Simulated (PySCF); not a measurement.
Geometries of 2 isomers of C3H6BN, from PySCF, PBE0-D3(BJ)/def2-SVP geometry optimisation, gas phase. One conformer each, no zero-point energy, no frequencies.

Question: Which is lower in electronic energy at this level?
A.
```xyz
11
angstrom
C      2.441    0.500    0.180
C      1.067    0.050    0.056
C     -0.087   -0.333   -0.048
B     -1.522   -0.847   -0.183
N     -2.579    0.023   -0.445
H      2.934    0.520   -0.806
H      2.496    1.517    0.600
H      3.025   -0.170    0.831
H     -1.768   -2.027   -0.068
H     -3.535   -0.292   -0.539
H     -2.456    1.021   -0.554
```
B.
```xyz
11
angstrom
B     -0.110   -0.208    0.006
C      1.449   -0.285   -0.021
H      1.754   -0.482    1.026
H      1.934    0.652   -0.327
H      1.841   -1.130   -0.606
C     -0.928    1.120    0.011
H     -1.261    1.270   -1.036
H     -0.337    2.003    0.291
H     -1.851    1.071    0.609
C     -0.901   -1.549    0.031
N     -1.493   -2.547    0.047
```

Answer: B. That is BMe2(CN), `CB(C)C#N`, 4.0 kcal/mol below the other.

```json
{"SMILES": "CB(C)C#N", "atoms numbered as above": "–", "E (Eh)": "-197.15020", "relative (kcal/mol)": "0.0", "relative (kJ/mol)": "0.0", "dipole (D)": "3.57"}
{"SMILES": "CC#CBN", "atoms numbered as above": "[CH3:1][C:2]#[C:3][BH:4][NH2:5]", "E (Eh)": "-197.14385", "relative (kcal/mol)": "4.0", "relative (kJ/mol)": "16.7", "dipole (D)": "1.76"}
```

Time and hardware: of two timed runs behind this (PBE0-D3(BJ)/def2-SVP geometry optimisation; inputs of 11 atoms), the shorter took 15 s of wall time and the longer 16 s, on one thread of Arm Neoverse V1 or Arm Neoverse V2. The hosts were shared, so the times are rough.
